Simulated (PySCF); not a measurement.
Order these species by their calculated properties.

Species are written as SMILES; each is one conformer at its optimised geometry, gas phase, non-relativistic unless stated; the electronic structure was computed with PySCF and density fitting.

The conformers computed, where there is a choice (atom-mapped SMILES and torsion angles):
- `[CH3:1][CH2:2][CH2:3][S:4](=[O:5])(=[O:6])[CH2:7][CH2:8][CH3:9]`: C1–C2–C3–S4 74°, C2–C3–S4–O5 52°, C3–S4–C7–C8 175°, S4–C7–C8–C9 -177°
- `[SH:1][SiH2:2][SiH2:3][NH:4][c:5]1[cH:6][cH:7][cH:8][cH:9][cH:10]1`: S1–Si2–Si3–N4 -176°, Si2–Si3–N4–C5 180°, Si3–N4–C5–C6 -178°, H–S1–Si2–Si3 -51°
- `[CH2:1]=[CH:2][CH:3]([CH:4]=[CH2:5])/[CH:6]=[CH:7]\[C:8]([F:9])([F:10])[F:11]`: C1–C2–C3–C4 123°, C2–C3–C4–C5 -119°, C2–C3–C6–C7 122°, C6–C7–C8–F9 60°
- `[CH2:1]=[C:2]1[CH2:3][Si@:4]([OH:5])([CH2:6][CH3:7])[O:8]1`: C3–Si4–C6–C7 96°, H–O5–Si4–C3 55°
- `[CH3:1][N:2]([CH3:3])[C:4](=[S:5])[c:6]1[cH:7][cH:8][cH:9][cH:10][n:11]1`: C1–N2–C4–S5 5°, N2–C4–C6–C7 -146°
- `[CH3:1][O:2][C:3](=[O:4])[c:5]1[o:6][cH:7][c:8]([S:9][CH3:10])[p:11]1`: C1–O2–C3–O4 0°, O2–C3–C5–O6 177°, C7–C8–S9–C10 178°
- `[CH:1]#[C:2][c:3]1[p:4][cH:5][c:6]([CH:7]2[CH2:8][CH2:9]2)[s:10]1`: C5–C6–C7–C8 35°
- `[CH2:1]=[CH:2][CH:3]([CH:4]=[CH2:5])/[CH:6]=[CH:7]/[C:8]([F:9])([F:10])[F:11]`: C1–C2–C3–C4 -118°, C2–C3–C4–C5 123°, C2–C3–C6–C7 124°, C6–C7–C8–F9 -123°
- `[O:1]=[CH:2][CH2:3][C@@H:4]1[CH2:5][CH:6]=[CH:7][O:8]1`: O1–C2–C3–C4 -105°, C2–C3–C4–C5 55°

The conformers of `N#CCCP1CC=C(F)C1` aren't listed.

(1) Rank by dipole moment, lowest first (PBE0/pcSseg-1 at GFN2-xTB geometries).
A. `C(/C(C=C)C=C)=C/C(F)(F)F`
B. `CN(C)C(=S)c1ccccn1`
C. `C=C1C[Si@](O)(CC)O1`
D. `C(C)CS(CCC)(=O)=O`
E. `S[SiH2][SiH2]NC1=CC=CC=C1`

(2) Rank by smallest rotational constant, lowest first (GFN2-xTB).
A. `c1(C(=O)OC)occ(p1)SC`
B. `C=CC(C=C)/C=C\C(F)(F)F`
C. `S[SiH2][SiH2]Nc1ccccc1`
D. `C=C([S-])C#N`

(3) Give the two extremes of that set in cm⁻¹.

(4) Rank by HOMO–LUMO gap, lowest first (PBE0/pcSseg-1 at GFN2-xTB geometries).
A. `COC(=O)c1occ(SC)p1`
B. `C=CC(C=C)/C=C/C(F)(F)F`
C. `C=C1C[Si@](O)(CC)O1`
D. `N#CCCP1CC=C(F)C1`
E. `S[SiH2][SiH2]Nc1ccccc1`
F. `C#CC1=PC=C(C2CC2)S1`

(5) Rank by HOMO energy, lowest first (PBE0/pcSseg-1 at GFN2-xTB geometries).
A. `O=CC[C@@H]1CC=CO1`
B. `C(C=C)(C=C)/C=C/C(F)(F)F`
C. `C#Cc1pcc(C2CC2)s1`
D. `S[SiH2][SiH2]NC1=CC=CC=C1`
E. `CCCS(=O)(=O)CCC`
F. `C=CC(C=C)/C=C\C(F)(F)F`
G. `N#CCCP1CC=C(F)C1`

Results:

(1) E (1.43 D), C (1.66 D), A (2.58 D), B (3.87 D), D (4.16 D).

(2) C (0.262 GHz), A (0.372 GHz), B (0.612 GHz), D (2.285 GHz).

(3) `S[SiH2][SiH2]Nc1ccccc1`: 0.0088 cm⁻¹; `C=C([S-])C#N`: 0.0762 cm⁻¹.

(4) A (4.29 eV), F (4.47 eV), E (5.26 eV), B (6.91 eV), C (7.29 eV), D (7.46 eV).

(5) E (-7.99 eV), B (-7.80 eV), F (-7.63 eV), G (-7.42 eV), A (-6.47 eV), C (-6.34 eV), D (-6.19 eV).

Time and hardware: 11 timed runs behind this (PBE0/pcSseg-1 NMR shielding; inputs of 7 to 23 atoms) needed 5.7 s to 2.8 min of wall time each (median 88 s), on one thread of various AMD EPYC, Arm Neoverse and Intel Xeon processors (where recorded). Some hosts were shared with other jobs, which can slow a run.
